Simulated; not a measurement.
Pa IV, configuration [Xe] 4f14 5d10 5f3 6s1 6p6 (not the ground configuration). All-electron calculation, Dirac Kohn-Sham, exchange-only B88, spin-unpolarised, spherical densities, point nucleus; open shells fill j = l - 1/2 first. Program: a radial shooting solver on a logarithmic mesh with Libxc functionals.

Radial electron density D(r) = 4 pi r^2 rho(r):

| r (bohr) | D(r) (e/bohr) |
|---|---|
| 0.001017 | 22.44 |
| 0.001389 | 33.40 |
| 0.001882 | 48.05 |
| 0.002551 | 66.93 |
| 0.003458 | 89.31 |
| 0.004724 | 113.1 |
| 0.006402 | 131.9 |
| 0.008676 | 140.3 |
| 0.01176 | 135.6 |
| 0.01594 | 125.0 |
| 0.02177 | 126.8 |
| 0.0295 | 150.9 |
| 0.03999 | 174.6 |
| 0.05419 | 163.7 |
| 0.07404 | 141.5 |
| 0.1003 | 160.2 |
| 0.136 | 162.5 |
| 0.1843 | 112.8 |
| 0.2498 | 112.3 |
| 0.3412 | 112.9 |
| 0.4625 | 60.40 |
| 0.6268 | 38.86 |
| 0.8494 | 29.76 |
| 1.16 | 15.19 |
| 1.573 | 8.818 |
| 2.131 | 4.293 |
| 2.889 | 1.047 |
| 3.915 | 0.1077 |
| 5.348 | 0.004033 |

D(r) has 4 maxima, at r = 0.00896, 0.0426, 0.120, 0.298 bohr, and minima at 0.0184, 0.0752, 0.213 bohr, inside which lie 2.07, 10.88, 30.22 electrons.

Cost: the calculation behind this needed 0.25 s (wall time) on one thread (processor not recorded).
